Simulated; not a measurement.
Input:

Input:
```yaml
crystal:
  periodic: [false, false, false]
  atoms:
    - {symbol: B, position_ang: [0.07545564, 0.04136460, 0.02215664]}
    - {symbol: Cl, position_ang: [-1.67199569, -0.23029029, -0.49829291]}
    - {symbol: F, position_ang: [0.33267771, 1.37703196, -0.04946822]}
    - {symbol: S, position_ang: [1.15714881, -1.17170253, 0.50279787]}
basis:
  gaussian:
    orbitals: def2-TZVP
hamiltonian:
  xc: b3lyp
  dispersion: d3bj
total_charge: -1
relax: {f_tol: 0.002, max_steps: 150}
```

Task: Predict the final energy.

Result: -983.40716 Eh (B3LYP-D3(BJ)/def2-TZVP). The basis has 136 functions.
